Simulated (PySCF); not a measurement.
Someone meant to run HF/6-31G, TDA (PySCF) on AsGa (SMILES [Ga]=[As]), triplet, at a GFN2-xTB geometry (such geometries of metal compounds can be far from the true shape).

The PySCF input:
```python
from pyscf import gto, scf, tdscf

mol = gto.Mole()
mol.atom = '''
    Ga   -0.000000   -0.000000   -1.214545
    As    0.000000    0.000000    1.140936
'''
mol.basis = '6-31g'
mol.charge = 0
mol.spin = 2
mol.verbose = 4
mol.build()

mf = scf.UHF(mol)
mf.kernel()
td = mf.TDA()
td.nstate = 5
td.kernel()
td.analyze()
```

It wrote (shortened):

```
PySCF version 2.14.0

[INPUT] verbose = 4
[INPUT] num. atoms = 2
[INPUT] num. electrons = 64
[INPUT] charge = 0
[INPUT] spin (= nelec alpha-beta = 2S) = 2
[INPUT] symmetry False subgroup None
[INPUT] Mole.unit = angstrom
[INPUT] Symbol           X                Y                Z      unit          X                Y                Z       unit  Magmom
[INPUT]  1 Ga     0.000000000000   0.000000000000  -1.214545000000 AA    0.000000000000   0.000000000000  -2.295157415960 Bohr   0.0
[INPUT]  2 As     0.000000000000   0.000000000000   1.140936000000 AA    0.000000000000   0.000000000000   2.156056565657 Bohr   0.0

nuclear repulsion = 229.82494308855
number of shells = 22
number of NR pGTOs = 180
number of NR cGTOs = 54
basis = 6-31g
ecp = {}

******** <class 'pyscf.scf.uhf.UHF'> ********
method = UHF
initial guess = minao
damping factor = 0
level_shift factor = 0
DIIS = <class 'pyscf.scf.diis.CDIIS'>
diis_start_cycle = 1
diis_space = 8
diis_damp = 0
SCF conv_tol = 1e-09
SCF conv_tol_grad = None
SCF max_cycles = 50
direct_scf = True
direct_scf_tol = 1e-13
number electrons alpha = 33  beta = 31
Set gradient conv threshold to 3.16228e-05
init E= -4155.33026311689

cycle= 1 E= -4156.71597981418  delta_E= -1.39  |g|= 0.188  |ddm|= 1.22
cycle= 2 E= -4156.74174008494  delta_E= -0.0258  |g|= 0.113  |ddm|= 0.582
cycle= 3 E= -4156.7498230276  delta_E= -0.00808  |g|= 0.0247  |ddm|= 0.174
cycle= 4 E= -4156.7509956985  delta_E= -0.00117  |g|= 0.0122  |ddm|= 0.0939
cycle= 5 E= -4156.75147958993  delta_E= -0.000484  |g|= 0.00585  |ddm|= 0.0668
cycle= 6 E= -4156.75168529825  delta_E= -0.000206  |g|= 0.00429  |ddm|= 0.0317
cycle= 7 E= -4156.75180874881  delta_E= -0.000123  |g|= 0.00326  |ddm|= 0.0216
cycle= 8 E= -4156.75197454053  delta_E= -0.000166  |g|= 0.00203  |ddm|= 0.0414
cycle= 9 E= -4156.75204444331  delta_E= -6.99e-05  |g|= 0.000884  |ddm|= 0.0359
cycle= 10 E= -4156.75205460768  delta_E= -1.02e-05  |g|= 0.000387  |ddm|= 0.0148
cycle= 11 E= -4156.75205589921  delta_E= -1.29e-06  |g|= 0.000196  |ddm|= 0.00393
cycle= 12 E= -4156.75205624146  delta_E= -3.42e-07  |g|= 9.94e-05  |ddm|= 0.00201
cycle= 13 E= -4156.7520563253  delta_E= -8.38e-08  |g|= 3.68e-05  |ddm|= 0.0012
cycle= 14 E= -4156.75205633473  delta_E= -9.44e-09  |g|= 1.32e-05  |ddm|= 0.000471
cycle= 15 E= -4156.7520563353  delta_E= -5.68e-10  |g|= 5.06e-06  |ddm|= 0.000101
Extra cycle  E= -4156.75205633537  delta_E= -6.73e-11  |g|= 2.99e-06  |ddm|= 1.68e-05
converged SCF energy = -4156.75205633537  <S^2> = 2.0840642  2S+1 = 3.0555289
<class 'pyscf.tdscf.uhf.TDA'> does not have attributes  nstate

******** <class 'pyscf.tdscf.uhf.TDA'> for <class 'pyscf.scf.uhf.UHF'> ********
nstates = 3
deg_eia_thresh = 1.000e-03
wfnsym = None
conv_tol = 1e-05
eigh lindep = 1e-12
eigh level_shift = 0
eigh max_cycle = 100

Excitation energies (eV)
[0.10201296 2.33840766 3.22311199]

** Excitation energies and oscillator strengths **
Excited State   1:      0.10201 eV  12153.77 nm  f=0.0005
      31b ->   33b      0.97441
      31b ->   36b      0.14650
      31b ->   37b     -0.12517
Excited State   2:      2.33841 eV    530.21 nm  f=0.0357
      31a ->   34a      0.15379
      33a ->   35a      0.36460
      31b ->   34b     -0.89300
      31b ->   38b     -0.11217
Excited State   3:      3.22311 eV    384.67 nm  f=0.0000
      33a ->   34a      0.19794
      31b ->   32b     -0.34599
      31b ->   35b      0.89578
      31b ->   39b     -0.15061

** Transition electric dipole moments (AU) **
state          X           Y           Z        Dip. S.      Osc.
  1         0.3401     -0.2881     -0.0000      0.1987      0.0005
  2        -0.0000      0.0000      0.7890      0.6226      0.0357
  3        -0.0000     -0.0000     -0.0000      0.0000      0.0000

** Transition velocity dipole moments (imaginary part, AU) **
state          X           Y           Z        Dip. S.      Osc.
  1        -0.0215      0.0182     -0.0000      0.0008      0.1409
  2        -0.0000      0.0000     -0.0185      0.0003      0.0026
  3        -0.0000     -0.0000      0.0000      0.0000      0.0000

** Transition magnetic dipole moments (imaginary part, AU) **
state          X           Y           Z
  1         0.1555      0.1835     -0.0000
  2        -0.0000     -0.0000     -0.0000
  3         0.0000     -0.0000     -0.0121
```

Question: Why isn't this the intended calculation, and what should change?

Answer: td.nstate is no attribute, so the default of three states ran. The run ends without an error and gives excitation energies of 0.10, 2.34, 3.22 eV, where the correct input gives 0.10, 2.34, 3.22, 3.70, 3.80 eV. In both runs UHF settles on a symmetry-broken ³Π solution (σ¹π³), so these energies are measured from that state, not from the molecule's ³Σ⁻ ground state. Mend: td.nstates.
```diff
 td = mf.TDA()
-td.nstate = 5
+td.nstates = 5
 td.kernel()
```
